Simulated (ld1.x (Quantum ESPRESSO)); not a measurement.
**Am: PAW pseudisation with PBE, scalar-relativistic reference atom.**

* Element: americium
* Generator: ld1.x (Quantum ESPRESSO) 7.5
* Type: PAW
* Functional: PBE
* Relativity: scalar-relativistic
* Frozen core: [Xe] 4f14 5d10 5f7
* Valence charge: 10
* Reference configuration: 6s2 6p6 6d0 7s2 7p0
* Partial waves: 6s (bound): rcut 2.00, rcutus 2.65 bohr; 7s (bound): rcut 2.00, rcutus 2.65 bohr; 6p (bound): rcut 2.50, rcutus 3.20 bohr; 7p (bound, empty): rcut 2.50, rcutus 3.20 bohr; 6d (bound, empty): rcut 2.95, rcutus 3.70 bohr; 6d channel at 1.25 Ry: rcut 2.95, rcutus 3.70 bohr
* Local potential: all-electron potential smoothed inside 2.20 bohr (lloc = -2)
* Core correction: Bessel-smoothed model core, default radius (core density twice the valence density)
* Augmentation charge: BESSEL, radius 1.75 bohr

All-electron outer shells of the reference configuration (PBE, scalar-relativistic, ld1.x):

```tsv
shell	level (eV)	outermost node (bohr)	outermost maximum (bohr)
5d	-111.16	0.41	0.75
6s	-50.82	0.73	1.26
6p	-22.86	0.83	1.52
7s	-3.88	1.66	3.43
5f	-2.53	0.41	0.96
6d	-1.18	1.01	2.45
7p	-0.94	2.15	5.12
```

Results:

```json
{
  "Configuration tests": "test run stopped at test 1 of 7 (negative rho)",
  "Lowest eigenvalue of the overlap operator": "-0.45 (p channel); it is negative, so in a basis up to 400 Ry S is not positive definite and the file is unfit for use"
}
```

The ghost test of this file was not conclusive. Its overlap operator is not positive definite in a basis up to 400 Ry (lowest eigenvalue p -0.45, d -0.36), so the file is unfit for use: the generalised eigenproblem breaks down once the basis is large enough, and its test numbers describe a broken file.

Generation and tests took about 1.6 s on one core of a shared server CPU.
